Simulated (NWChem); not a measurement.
Molecule: AlAsH6O2; SMILES of its parts [AsH3].[OH][AlH][OH]

```xyz
10

Al    -0.0295    -1.3131    -0.4332
H      0.1217    -1.2169    -2.0099
O      1.2313    -1.9150     0.5694
H      2.0746    -2.2226     0.2347
O     -1.6237    -1.3889     0.2161
H     -1.7976    -1.7580     1.0839
As    -0.0397     1.3266     0.2065
H      0.9986     2.4175     0.0344
H     -0.3321     1.5956     1.6646
H     -1.2069     2.1068    -0.3511
```
Atoms are numbered in this order, from 1.

Level: PBE0/def2-SVP (NWChem), optimised geometry, unscaled harmonic frequencies. 

Q: List the harmonic frequencies with IR intensities, and the thermochemistry.

A: 
| frequency (cm⁻¹) | IR intensity (km/mol) |
|---|---|
| 55 | 3.1 |
| 92 | 4.1 |
| 112 | 0.1 |
| 164 | 4.5 |
| 222 | 32.7 |
| 264 | 23.2 |
| 269 | 71.8 |
| 310 | 145.3 |
| 323 | 5.4 |
| 536 | 185.8 |
| 589 | 311.2 |
| 603 | 184.3 |
| 695 | 80.7 |
| 770 | 78.5 |
| 898 | 143.2 |
| 917 | 38.3 |
| 1016 | 13.4 |
| 1017 | 11.1 |
| 1940 | 191.2 |
| 2268 | 88.3 |
| 2297 | 44.5 |
| 2308 | 42.7 |
| 3972 | 81.0 |
| 3986 | 85.2 |

| Property | Value |
|---|---|
| zero-point energy | 36.6 kcal/mol |
| thermal correction to the enthalpy at 298.15 K (with zero-point energy) | 42.8 kcal/mol |
| heat capacity Cv | 28.8 cal/(mol K) |
| entropy at 298.15 K and 1 atm (symmetry number 1) | 92.7 cal/(mol K) |
| dipole moment | 2.96 D |

Rigid rotor and harmonic oscillator; modes under 100 cm⁻¹ make the entropy uncertain.
